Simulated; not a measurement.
Reactions of C₂H₆AlGeN (`[CH3][GeH2][AlH][C]#N`).

Gas-phase electronic energies from the program, PBE0-D4/def2-TZVP geometries. CCSD(T)/CBS is the MP2 limit (def2-TZVPP, def2-QZVPP) plus CCSD(T) − MP2 in def2-TZVPP, frozen cores. This one scheme is used for every species. Functionals use def2-TZVPP. For Ge, Se outer-core shells are correlated without core-valence functions, which leaves a few kJ/mol of doubt a bond. Scalar relativity is left out up to krypton. One conformer a species, not always the lowest.

| reaction | CCSD(T)/CBS(def2) (kJ/mol) |
| --- | --- |
| `[CH3][GeH2][AlH][C]#N` → `N#[C][AlH2]` + `[CH3][GeH]` | ? |
| `[CH3][GeH2][AlH][C]#N` + `CC1CC1` → `[CH3][AlH][GeH2][CH3]` + `N#CC1CC1` | ? |
| `[CH3][GeH2][AlH][C]#N` + `CSC` → `C[S][GeH2][CH3]` + `[CH3][AlH][C]#N` | -74 |
| `[CH3][GeH2][AlH][C]#N` + `[SiH3]Cl` → `[CH3][GeH2][AlH][Cl]` + `N#C[SiH3]` | -42 |
| `[CH3][GeH2][AlH][C]#N` → `[CH3][AlH][C]#N` + `[GeH2]` | 179 |
| `[CH3][GeH2][AlH][C]#N` + `C[SiH2]C` → `C[SiH2][GeH2][CH3]` + `[CH3][AlH][C]#N` | ? |
| `[CH3][GeH2][AlH][C]#N` + HCl → `N#[C][AlH][Cl]` + `[CH3][GeH3]` | -136 |
| `[CH3][GeH2][AlH][C]#N` + CH₄ → `[CH3][AlH][GeH2][CH3]` + `C#N` | 83 |
| `[CH3][GeH2][AlH][C]#N` + CH₃SH → `C[S][GeH2][CH3]` + `N#[C][AlH2]` | -21 |
| `[CH3][GeH2][AlH][C]#N` + `C[Se]C` → `[CH3][GeH2][Se]C` + `[CH3][AlH][C]#N` | -83 |

(1) Fill in the missing values. (Best estimate.)

Largest T1 diagnostic: 0.014, for `C#N`.

Answers

(1) The calculation gave: `[CH3][GeH2][AlH][C]#N` → `N#[C][AlH2]` + `[CH3][GeH]`: +192.2 kJ/mol; `[CH3][GeH2][AlH][C]#N` + `CC1CC1` → `[CH3][AlH][GeH2][CH3]` + `N#CC1CC1`: +42.3 kJ/mol; `[CH3][GeH2][AlH][C]#N` + `C[SiH2]C` → `C[SiH2][GeH2][CH3]` + `[CH3][AlH][C]#N`: +6.1 kJ/mol.

Wall times of runs on species here (2 to 14 atoms): PBE0-D4/def2-TZVPP single point (23 runs), 0.2 to 8.5 s each on 2 to 4 threads, plus one NVIDIA H100 GPU for one of the runs; PBE0-D4/def2-TZVP vibrational analysis (20 runs), 1.5 s to 7.1 min each on 2 to 4 threads. They ran on various AMD EPYC, Arm Neoverse and Intel Xeon processors (where recorded). Some hosts and some GPUs were shared with other jobs. The program was a development build.
